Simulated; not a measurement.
Values are calculated unless marked as measured or tabulated.
Th3+, 87 electrons, occupied as [Rn] 6f1 (not the ground configuration).

Code: a radial shooting solver on a logarithmic mesh with Libxc functionals. Model: Dirac Kohn-Sham, PBE, spin-unpolarised, spherical densities, finite nucleus; open shells fill j = l - 1/2 first; Fermi nuclear charge, rms radius 5.7848 fm.

Energy parts (hartree):
| part | energy |
|---|---|
| total | -26520.2169 |
| kinetic | 32070.0018 |
| electron-nucleus | -67973.5340 |
| Hartree | 9841.8000 |
| exchange-correlation | -458.4847 |

Orbitals (lengths in bohr, moments of r in powers of bohr; r(max) is where P^2 peaks):
| orbital | occ. | eigenvalue (hartree) | <r^2> | r(max) | <r^4> |
|---|---|---|---|---|---|
| 1s1/2 | 2 | -4031.079 | 0.0002787 | 0.008453 | 2.205e-07 |
| 2s1/2 | 2 | -747.5616 | 0.004121 | 0.05021 | 0.00003025 |
| 2p1/2 | 2 | -721.0288 | 0.002849 | 0.03602 | 0.00001738 |
| 2p3/2 | 4 | -594.8849 | 0.004017 | 0.04469 | 0.00003171 |
| 3s1/2 | 2 | -188.0676 | 0.02664 | 0.1416 | 0.001078 |
| 3p1/2 | 2 | -175.8646 | 0.02397 | 0.1312 | 0.0009164 |
| 3p3/2 | 4 | -146.9744 | 0.03013 | 0.1484 | 0.001421 |
| 3d3/2 | 4 | -127.2451 | 0.02268 | 0.1144 | 0.0009056 |
| 3d5/2 | 6 | -121.3152 | 0.02432 | 0.1190 | 0.001028 |
| 4s1/2 | 2 | -48.00982 | 0.1243 | 0.3156 | 0.02218 |
| 4p1/2 | 2 | -42.52141 | 0.1243 | 0.3116 | 0.02270 |
| 4p3/2 | 4 | -35.07588 | 0.1525 | 0.3455 | 0.03396 |
| 4d3/2 | 4 | -26.22215 | 0.1530 | 0.3337 | 0.03626 |
| 4d5/2 | 6 | -24.84456 | 0.1621 | 0.3436 | 0.04060 |
| 4f5/2 | 6 | -13.23279 | 0.1588 | 0.2942 | 0.04567 |
| 4f7/2 | 8 | -12.88157 | 0.1635 | 0.2985 | 0.04828 |
| 5s1/2 | 2 | -11.32958 | 0.5451 | 0.6611 | 0.4175 |
| 5p1/2 | 2 | -9.23581 | 0.5962 | 0.6820 | 0.5086 |
| 5p3/2 | 4 | -7.52950 | 0.7317 | 0.7536 | 0.7666 |
| 5d3/2 | 4 | -4.45237 | 0.9460 | 0.8212 | 1.355 |
| 5d5/2 | 6 | -4.20079 | 1.005 | 0.8451 | 1.531 |
| 6s1/2 | 2 | -2.63543 | 2.580 | 1.412 | 9.381 |
| 6p1/2 | 2 | -2.01906 | 3.159 | 1.537 | 14.33 |
| 6p3/2 | 4 | -1.71233 | 3.912 | 1.711 | 21.93 |
| 5f5/2 | 0 | -1.10067 | 2.537 | 1.129 | 12.12 |
| 5f7/2 | 0 | -1.07404 | 2.636 | 1.149 | 13.09 |
| 7s1/2 | 0 | -0.87850 | 12.05 | 3.079 | 201.2 |
| 6f5/2 | 1 | -0.40842 | 25.63 | 4.444 | 945.6 |
| 6f7/2 | 0 | -0.40580 | 26.04 | 4.487 | 974.2 |

The highest occupied level is 6f5/2 at -11.114 eV. The configuration is held as typed, so some empty levels lie below it. Summed over all electrons, <r^2> = 73.22 bohr^2, which gives a Langevin (diamagnetic) susceptibility term of -58 x 10^-6 cm^3/mol. The density falls to 0.001 e/bohr^3 at r = 4.68 bohr.

The run behind this took 0.15 s (wall time) on one thread (processor not recorded).
